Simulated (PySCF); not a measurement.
## Two-component Hartree-Fock for Rn(50+) (radon, charge +50)

Start: [Kr]. Calculated with PySCF 2.14 in an even-tempered Gaussian basis (16 s from 7.4 bohr⁻², ratio 2.8; 14 p from 9.6 bohr⁻², ratio 2.8; 8 d from 17 bohr⁻², ratio 2.8; 4 f from 45 bohr⁻², ratio 3): generalised Hartree-Fock with the X2C-1e Hamiltonian and a Gaussian nucleus; one run each with spin-orbit coupling (SO) switched off, then screened by Boettger's factors.

| spinor shell | electrons | ε, spin-free (eV) | ε, screened SO (eV) | weight of nominal j (screened SO) | rms radius, screened SO (bohr) |
| --- | --- | --- | --- | --- | --- |
| 1s1/2 | 2 | -101635.1 | -101583.1 | 1.000 | 0.0169 |
| 2s1/2 | 2 | -20834.3 | -20817.5 | 1.000 | 0.0683 |
| 2p1/2 | 2 | -18100.2 | -20108.6 | 1.000 | 0.0575 |
| 2p3/2 | 4 | -18100.2 | -17349.1 | 1.000 | 0.0662 |
| 3s1/2 | 2 | -7072.7 | -7066.8 | 1.000 | 0.172 |
| 3p1/2 | 2 | -6280.8 | -6754.6 | 1.000 | 0.164 |
| 3p3/2 | 4 | -6280.8 | -6098.1 | 1.000 | 0.180 |
| 3d3/2 | 4 | -5529.4 | -5609.2 | 1.000 | 0.156 |
| 3d5/2 | 6 | -5529.4 | -5471.7 | 1.000 | 0.161 |
| 4s1/2 | 2 | -3287.5 | -3285.4 | 1.000 | 0.361 |
| 4p1/2 | 2 | -2996.2 | -3148.9 | 1.000 | 0.353 |
| 4p3/2 | 4 | -2996.2 | -2936.9 | 1.000 | 0.377 |

| quantity | spin-free | screened SO |
| --- | --- | --- |
| E (hartree) | -21714.70466 | -21767.68834 |
| M_J | 0 | 0 |
| ⟨J²⟩ | 0.000 | 0.000 |
| ⟨L²⟩ | 0.000 | 0.157 |
| ⟨S²⟩ | 0.000 | 0.157 |

Breit and QED terms are absent; they matter most for the inner s and p1/2 levels.

Densities and radii are taken from the X2C orbitals without a picture-change correction, which distorts them close to the nucleus.

Without spin-orbit coupling the j labels of p, d and f shells carry no meaning; the spin-free column gives the mean over the occupied spinors of each nl shell.
